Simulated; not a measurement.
PBE against PBE0 for PdH2. Each level is taken at its own relaxed geometries (where no basis is named, def2-TZVP with def2 ECPs; DFT functionals carry a dispersion term only where D3 is named).

The structure compared is the lowest at PBE0 among those that both levels reach and that pass the checks made (modes over 15 cm⁻¹, clear bonding, no singlet with degenerate open orbitals and, where defined, T1 under 0.022 for singlets or 0.03 for open shells and <S²> within 0.1 of the pure value). Its geometry at PBE0:

```xyz
3

Pd     0.0040    -0.0253    -0.8402
H      0.8297     0.0124     0.4241
H     -0.8336     0.0129     0.4162
```
Charge 0, spin multiplicity 1.

| quantity | PBE | r2SCANh | B3LYP (VWN5) | PBE0 | CAM-B3LYP | PBE − PBE0 |
|---|---|---|---|---|---|---|
| triplet above singlet (kcal/mol) | 37.6 | 34.9 | 34.7 | 35.3 | 33.3 | +2.3 |
| mean Pd–H bond of the singlet (Å) | 1.518 | 1.502 | 1.516 | 1.510 | 1.513 | +0.007 |
| highest mode of the singlet (cm⁻¹) | 2186 | 2272 | 2199 | 2231 | 2238 | -45 |
| harmonic zero-point energy of the singlet (kcal/mol) | 6.93 | 7.19 | 6.96 | 6.69 | 6.76 | +0.24 |

Energy differences are electronic, without zero-point terms. Open shells are unrestricted. Singlets are unrestricted at PBE, r2SCANh, B3LYP (VWN5), PBE0, CAM-B3LYP. Only some starts were tried; other isomers or loose complexes may lie lower. Multiplicity 5 is left out (unconverged or unlike at the two levels, or too high above the lowest end found). Modes are matched by rank, not by symmetry. The multiplicity alone is fixed; the levels may sit in different spatial states. CCSD(T) was run as well, but none of its ends passes the checks.

PBE0 is itself an approximate functional, so these are differences between two approximations. Differences are taken before rounding.
Like structures have the same bonds, angles within 12° and torsions within 30°; open shells and d-metal species must also agree within 0.045 Å and 12 % in the top mode, and such a diatomic may not be both longer by over 0.015 Å and stiffer by over 3 % at one level, to screen out the grossest mismatches of electronic state.
Spin–orbit coupling is left out, which matters for heavy atoms.
Bonds are judged by distance (1.2 times the sum of covalent radii, 1.32 for bridging hydrogen, 1.5 where pieces are held stiffly; atoms across a flat four-ring of two O, N, S or halogen bridges, and doubly bridged s-block atoms, are not joined).
